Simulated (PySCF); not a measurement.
Order these species by their calculated properties.

All species are isolated and taken at one optimised geometry, non-relativistic unless stated; the electronic structure was computed with PySCF and density fitting.

The conformers computed, where there is a choice (atom-mapped SMILES and torsion angles):
- `[CH3:1][CH2:2][C:3](=[O:4])[CH:5]([CH3:6])[CH3:7]`: C1–C2–C3–O4 8°, C2–C3–C5–C6 96°
- `[CH3:1][NH:2][C@@H:3]1[C@H:4]2[C@H:5]3[CH2:6][C@@H:7]1[C@@:8]23[CH2:9][NH2:10]`: C1–N2–C3–C4 171°, C7–C8–C9–N10 173°, H–N10–C9–C8 180°, H–N10–C9–C8 60°
- `[O:1]=[P@H:2]1[CH:3]=[CH:4][C@H:5]([C:6]([F:7])([F:8])[F:9])[CH:10]=[CH:11]1`: C4–C5–C6–F7 57°
- `[CH:1]#[C:2][C@@H:3]([C:4](=[O:5])[O-:6])[CH:7]([F:8])[F:9]`: C2–C3–C4–O5 -97°, C2–C3–C7–F8 49°
- `[CH3:1][CH2:2][c:3]1[cH:4][n:5][n:6]([CH2:7][CH3:8])[c:9]1[CH3:10]`: C1–C2–C3–C4 -94°, N5–N6–C7–C8 88°
- `[CH3:1][NH:2][Si@H:3]([NH2:4])[n:5]1[cH:6][n:7][cH:8][c:9]1[F:10]`: C1–N2–Si3–N4 176°, N2–Si3–N5–C6 98°, H–N4–Si3–N2 -169°, H–N4–Si3–N2 57°
- `[CH:1]#[C:2][CH2:3][N:4]([CH3:5])/[N:6]=[C:7](\[CH3:8])[CH2:9][CH3:10]`: C2–C3–N4–C5 -77°, C3–N4–N6–C7 17°, N6–C7–C9–C10 107°
- `[F:1][C:2]1([CH2:3][Cl:4])[CH2:5][CH2:6]1`: F1–C2–C3–Cl4 -179°

The conformers of `C=CN(C)N=C1CCCC1`, `COC1CCCC1` and `C[C@@]1(F)CC[SiH2][C@H](C#N)C1` aren't listed.

(1) Rank by smallest rotational constant, lowest first (GFN2-xTB).
A. `CCC(=O)C(C)C`
B. `c1(c(C)n(CC)nc1)CC`
C. `C(#C)[C@@H](C(=O)[O-])C(F)F`
D. `CN[C@@H]1[C@H]2[C@H]3C[C@@H]1[C@@]23CN`
E. `O=[P@H]1C=C[C@H](C(F)(F)F)C=C1`
F. `CN[Si@H](N)N1C=NC=C1F`

(2) Rank by dipole moment, highest first (PBE0/pcSseg-1 at GFN2-xTB geometries).
A. `C#CCN(C)/N=C(\C)CC`
B. `c1n(c(F)cn1)[Si@H](NC)N`
C. `[P@H]1(C=C[C@H](C=C1)C(F)(F)F)=O`
D. `CCc1cnn(CC)c1C`
E. `CN[C@@H]1[C@H]2[C@H]3C[C@@H]1[C@@]23CN`

(3) Rank by HOMO–LUMO gap, highest first (PBE0/pcSseg-1 at GFN2-xTB geometries).
A. `C([C@]12[C@H]3C[C@@H]2[C@@H]1[C@H]3NC)N`
B. `C=CN(N=C1CCCC1)C`
C. `CCC(=O)C(C)C`
D. `FC1(CCl)CC1`
E. `COC1CCCC1`
F. `CCc1cnn(CC)c1C`
G. `C#CCN(C)/N=C(\C)CC`
H. `C[C@@]1(F)CC[SiH2][C@H](C#N)C1`

(4) By how much do the two ends of that ranking differ?

(5) Rank by HOMO energy, lowest first (PBE0/pcSseg-1 at GFN2-xTB geometries).
A. `c1c(CC)c(n(CC)n1)C`
B. `[P@H]1(C=C[C@@H](C(F)(F)F)C=C1)=O`
C. `C=CN(C)N=C1CCCC1`
D. `CCC(=O)C(C)C`

(6) Give the two extremes of that set in hartree.

Results:

(1) E (0.627 GHz), F (0.702 GHz), B (0.765 GHz), D (0.835 GHz), C (0.992 GHz), A (1.446 GHz).

(2) B (4.56 D), C (3.74 D), D (2.64 D), E (2.38 D), A (1.31 D).

(3) D (8.89 eV), H (8.78 eV), E (8.51 eV), A (7.31 eV), F (7.11 eV), C (6.84 eV), G (6.32 eV), B (5.34 eV).

(4) By 3.55 eV, between `FC1(CCl)CC1` and `C=CN(C)N=C1CCCC1`.

(5) B (-7.96 eV), D (-7.09 eV), A (-6.40 eV), C (-5.29 eV).

(6) `O=[P@H]1C=C[C@H](C(F)(F)F)C=C1`: -0.293 Eh; `C=CN(C)N=C1CCCC1`: -0.194 Eh.

Time and hardware: 11 timed runs behind this (PBE0/pcSseg-1 NMR shielding; inputs of 12 to 24 atoms) needed 23 s to 2.6 min of wall time each (median 60 s), on one thread of various Arm Neoverse and Intel Xeon processors (where recorded). Some hosts were shared with other jobs.
